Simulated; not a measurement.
Results of a calculation; reference values are marked as such.
Effect of the nuclear size on the curium ion Cm2+, [Rn] 5f8. Level of theory: Dirac Kohn-Sham, PBE, spin-unpolarised, spherical densities, finite nucleus; open shells are shared between the two j in proportion to 2j + 1; Fermi nuclear charge, rms radius 5.8153 fm (a radial shooting solver on a logarithmic mesh with Libxc functionals). The rms radius is varied about that value; shifts are against it.

rms radius (fm)	total energy shift (eV)	density at nucleus (e/bohr^3)	1s1/2 shift (meV)	2s1/2 shift (meV)	5p1/2 shift (meV)	6s1/2 shift (meV)	6p1/2 shift (meV)	5f7/2 shift (meV)	7s1/2 (empty) shift (meV)
4.9139	-155	9.635e+06	-59300	-10500	-13.3	-35.8	-2.26	2.20	-5.12
5.3152	-87.4	9.173e+06	-33400	-5880	-7.49	-20.1	-1.27	1.24	-2.88
5.8153	0	8.671e+06	0.000	0.000	0.000	0.000	0.000	0.000	0.000
6.3096	89.2	8.238e+06	34100	6000	7.69	20.6	1.31	-1.26	2.94
6.8795	195	7.802e+06	74600	13100	16.9	45.0	2.87	-2.76	6.43

Slopes of the eigenvalues against <r^2> in GHz/fm^2, as finite differences over the two radii next to the reference (eigenvalue slopes, not the field-shift constants of lines): 1s1/2 1410000, 2s1/2 248000, 5p1/2 317, 6s1/2 851, 6p1/2 54.0, 5f7/2 -52.2, 7s1/2 (empty) 122.

Timing: 5 timed runs behind this took 0.28 s of wall time each, on one thread (processor not recorded).
